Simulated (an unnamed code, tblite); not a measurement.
Species of one formula, C$_{14}$H$_{12}$O$_{2}$Os (singlet), each relaxed with PBE-D4/def2-SVP in the unnamed code.

In the def2 sets Os takes a core potential; there is no spin–orbit coupling. The xTB rows come from tblite. Single mean-field runs in def2-TZVP are fitted with def2-universal-jkfit.

Run but left out: HF/def2-SVP, HF/def2-TZVP, MP2/def2-SVP, MP2/def2-TZVP, CCSD/def2-SVP, CCSD(T)/def2-SVP (A: restricted singlet, unstable towards broken spin symmetry).

A: The restricted singlet is unstable towards broken spin symmetry in Hartree–Fock (as tested in another run); at PBE-D4/def2-SVP, PBE-D4/def2-TZVP, r2SCAN-D4/def2-TZVP, PBE0-D4/def2-SVP and others this wasn't settled. B: The restricted singlet is unstable towards broken spin symmetry in Hartree–Fock (as tested in another run); at PBE-D4/def2-SVP, PBE-D4/def2-TZVP, r2SCAN-D4/def2-TZVP, PBE0-D4/def2-SVP and others this wasn't settled.

Other spin states weren't relaxed.

A: Os(C5H4Me)(CO)2Ph (C₁₄H₁₂O₂Os)

B: OsCp(CO)2(CH2Ph) (C14H12O2Os)

Q: Estimate their order by electronic energy at PBE0-D4/def2-TZVP, counted from the lowest.

A: A (0.00) < B (0.16), in eV.

Q: Do the other levels pick the same lowest one?

A: All that were run do. Energies above each level's lowest (eV):

```csv
level,A,B
GFN1-xTB,0.00,0.10
GFN2-xTB,0.00,0.01
PBE-D4/def2-SVP,0.00,0.13
PBE-D4/def2-TZVP,0.00,0.15
r2SCAN-D4/def2-TZVP,0.00,0.14
PBE0-D4/def2-SVP,0.00,0.16
PBE0-D4/def2-TZVP,0.00,0.16
ωB97X-V/def2-TZVP,0.00,0.18
```
Point groups (tolerance 0.1 Å): A not assigned, B not assigned.

Time and hardware: 16 timed runs behind this (inputs of 29 atoms), on 1 to 2 threads of AMD EPYC 7R13, plus one NVIDIA H100 GPU for 12 of the runs. For example: PBE-D4/def2-SVP single point in the unnamed code (2 runs), 15 s each on one NVIDIA H100 GPU, with 2 threads. Each time covers all that its run computed. The hosts and some GPUs were shared with other jobs. The unnamed code was a development build.
